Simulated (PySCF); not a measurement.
PySCF input (BP86/def2-TZVPD):

```python
from pyscf import gto, scf, dft

mol = gto.M(
    atom='''
    Cs   -0.00000000   -0.00000000   -0.69879313
    Cl    0.00000000    0.00000000    2.26080130
    ''',
    basis='def2-tzvpd',
    ecp='def2-tzvp',
    charge=0,
    spin=0,
    verbose=4,
)

mf = dft.RKS(mol, xc='bp86').density_fit(auxbasis='def2-universal-jkfit')
mf.grids.level = 3
mf.conv_tol = 1e-9
mf.max_cycle = 100
mf.max_memory = 1500
mf.kernel()
if not mf.converged:
    mf = mf.newton()
    mf.kernel(mf.make_rdm1())
mf.analyze()
```

End of the output (the shell numbers and d components printed for the Cs populations are an artefact of the orbital analysis with a core potential: the 5p shell is really full, and dxy and dx2-y2 are empty by symmetry. Read only the sums over s, p and d):

```
Extra cycle  E= -480.542439415261  delta_E= 3.81e-11  |g|= 1.44e-05  |ddm|= 2.43e-05
converged SCF energy = -480.542439415261
**** SCF Summaries ****
Total Energy =                        -480.542439415260901
Nuclear Repulsion Energy =              27.356489270984333
One-electron Energy =                 -725.715483090933503
Two-electron Energy =                  217.816554404688247
Two-electron Coulomb Energy =          249.423654606612473
DFT Exchange-Correlation Energy =      -31.607100201924240
HOMO-LUMO gap [eV] =                     3.374681520690577
**** MO energy ****
MO #1   energy= -100.580299919161  occ= 2
MO #2   energy= -9.04519013641     occ= 2
MO #3   energy= -6.86140322238055  occ= 2
MO #4   energy= -6.86120734067533  occ= 2
MO #5   energy= -6.86120734067532  occ= 2
MO #6   energy= -0.99152288336348  occ= 2
MO #7   energy= -0.60533253740855  occ= 2
MO #8   energy= -0.500599061034356 occ= 2
MO #9   energy= -0.500599061034353 occ= 2
MO #10  energy= -0.487704554642155 occ= 2
MO #11  energy= -0.182137649535881 occ= 2
MO #12  energy= -0.177722403986355 occ= 2
MO #13  energy= -0.177722403986349 occ= 2
MO #14  energy= -0.0537051445123105 occ= 0
MO #15  energy= -0.00974176667294097 occ= 0
MO #16  energy= -0.00974176667289658 occ= 0
MO #17  energy= -0.00898260151462776 occ= 0
MO #18  energy= 0.00536777815317588 occ= 0
MO #19  energy= 0.00537110045396373 occ= 0
MO #20  energy= 0.0215793088353849 occ= 0
MO #21  energy= 0.0221623805837181 occ= 0
MO #22  energy= 0.0221623805837261 occ= 0
MO #23  energy= 0.0350488787593556 occ= 0
MO #24  energy= 0.0444564300648489 occ= 0
MO #25  energy= 0.0444564300648791 occ= 0
MO #26  energy= 0.0479083002492331 occ= 0
MO #27  energy= 0.0495150212713847 occ= 0
MO #28  energy= 0.0495278407521947 occ= 0
MO #29  energy= 0.072906550874516  occ= 0
MO #30  energy= 0.0729065508745547 occ= 0
MO #31  energy= 0.105010377632846  occ= 0
MO #32  energy= 0.122661209470569  occ= 0
MO #33  energy= 0.124724897015389  occ= 0
MO #34  energy= 0.12472489701543   occ= 0
MO #35  energy= 0.225300835041648  occ= 0
MO #36  energy= 0.225300889828645  occ= 0
MO #37  energy= 0.226466162893904  occ= 0
MO #38  energy= 0.253842932832227  occ= 0
MO #39  energy= 0.273103271422183  occ= 0
MO #40  energy= 0.273103271422186  occ= 0
MO #41  energy= 0.32120854949208   occ= 0
MO #42  energy= 0.321208932691516  occ= 0
MO #43  energy= 0.326841836303668  occ= 0
MO #44  energy= 0.326841836303693  occ= 0
MO #45  energy= 0.357326307283397  occ= 0
MO #46  energy= 0.442827910425919  occ= 0
MO #47  energy= 0.452657852422275  occ= 0
MO #48  energy= 0.452657852422317  occ= 0
MO #49  energy= 0.501025974651913  occ= 0
MO #50  energy= 0.54169587554327   occ= 0
MO #51  energy= 0.541695875543282  occ= 0
MO #52  energy= 0.642550056143497  occ= 0
MO #53  energy= 0.642557677759931  occ= 0
MO #54  energy= 0.676538179837314  occ= 0
MO #55  energy= 0.676538179837323  occ= 0
MO #56  energy= 0.679081609381413  occ= 0
MO #57  energy= 0.787097064355883  occ= 0
MO #58  energy= 1.02330334144526   occ= 0
MO #59  energy= 1.92652731413614   occ= 0
MO #60  energy= 1.92661989241128   occ= 0
MO #61  energy= 1.95411504044577   occ= 0
MO #62  energy= 1.95411504044578   occ= 0
MO #63  energy= 1.96171494159587   occ= 0
MO #64  energy= 2.11517084339807   occ= 0
MO #65  energy= 2.11519132962559   occ= 0
MO #66  energy= 2.11815451117195   occ= 0
MO #67  energy= 2.11815451117198   occ= 0
MO #68  energy= 2.11963336351611   occ= 0
MO #69  energy= 2.11963336351614   occ= 0
MO #70  energy= 2.14058817564789   occ= 0
MO #71  energy= 2.33568796918429   occ= 0
MO #72  energy= 2.33568796918431   occ= 0
MO #73  energy= 2.43403431353999   occ= 0
MO #74  energy= 10.6926359915582   occ= 0
MO #75  energy= 10.6926359915582   occ= 0
MO #76  energy= 10.7691521817292   occ= 0
MO #77  energy= 20.0267829255084   occ= 0
MO #78  energy= 24.6533946969959   occ= 0
 ** Mulliken pop on meta-lowdin orthogonal AOs  **
 ** Mulliken pop  **
pop of  0 Cs 5s           1.84851
pop of  0 Cs 6s           0.05519
pop of  0 Cs 7s           0.02833
pop of  0 Cs 8s           0.04685
pop of  0 Cs 9s           0.07447
pop of  0 Cs 5px          0.44492
pop of  0 Cs 5py          0.44492
pop of  0 Cs 5pz          0.56064
pop of  0 Cs 6px          0.68418
pop of  0 Cs 6py          0.68446
pop of  0 Cs 6pz          0.72561
pop of  0 Cs 7px          0.83696
pop of  0 Cs 7py          0.83666
pop of  0 Cs 7pz          0.77512
pop of  0 Cs 8px          0.00078
pop of  0 Cs 8py          0.00070
pop of  0 Cs 8pz          0.00062
pop of  0 Cs 5dxy         0.00410
pop of  0 Cs 5dyz         0.00025
pop of  0 Cs 5dz^2        0.00000
pop of  0 Cs 5dxz         0.00000
pop of  0 Cs 5dx2-y2      0.00117
pop of  0 Cs 6dxy         0.01709
pop of  0 Cs 6dyz         0.00520
pop of  0 Cs 6dz^2        0.00000
pop of  0 Cs 6dxz         0.00000
pop of  0 Cs 6dx2-y2      0.01623
pop of  0 Cs 7dxy         0.01968
pop of  0 Cs 7dyz         0.01380
pop of  0 Cs 7dz^2        0.00000
pop of  0 Cs 7dxz         0.00000
pop of  0 Cs 7dx2-y2      0.00172
pop of  1 Cl 1s           1.99999
pop of  1 Cl 2s           1.99957
pop of  1 Cl 3s           1.97093
pop of  1 Cl 4s           0.02448
pop of  1 Cl 5s           0.01703
pop of  1 Cl 6s           0.00717
pop of  1 Cl 2px          1.99989
pop of  1 Cl 2py          1.99989
pop of  1 Cl 2pz          1.99980
pop of  1 Cl 3px          1.96888
pop of  1 Cl 3py          1.96888
pop of  1 Cl 3pz          1.78253
pop of  1 Cl 4px          0.01861
pop of  1 Cl 4py          0.01896
pop of  1 Cl 4pz          0.01937
pop of  1 Cl 5px          0.00598
pop of  1 Cl 5py          0.00607
pop of  1 Cl 5pz          0.00664
pop of  1 Cl 6px          0.00276
pop of  1 Cl 6py          0.00268
pop of  1 Cl 6pz          0.00229
pop of  1 Cl 7px          0.00117
pop of  1 Cl 7py          0.00116
pop of  1 Cl 7pz          0.00134
pop of  1 Cl 3dxy         0.00000
pop of  1 Cl 3dyz         0.00177
pop of  1 Cl 3dz^2        0.00234
pop of  1 Cl 3dxz         0.00180
pop of  1 Cl 3dx2-y2      0.00000
pop of  1 Cl 4dxy         0.00000
pop of  1 Cl 4dyz         0.00426
pop of  1 Cl 4dz^2        0.00298
pop of  1 Cl 4dxz         0.00431
pop of  1 Cl 4dx2-y2      0.00000
pop of  1 Cl 5dxy         0.00000
pop of  1 Cl 5dyz         0.01045
pop of  1 Cl 5dz^2        0.00723
pop of  1 Cl 5dxz         0.01049
pop of  1 Cl 5dx2-y2      0.00000
pop of  1 Cl 4f-3         0.00000
pop of  1 Cl 4f-2         0.00000
pop of  1 Cl 4f-1         0.00003
pop of  1 Cl 4f+0         0.00010
pop of  1 Cl 4f+1         0.00003
pop of  1 Cl 4f+2         0.00000
pop of  1 Cl 4f+3         0.00000
 ** Mulliken atomic charges  **
charge of    0Cs =      0.87185
charge of    1Cl =     -0.87185
Dipole moment(X, Y, Z, Debye): -0.00000,  0.00000, -10.21813
```
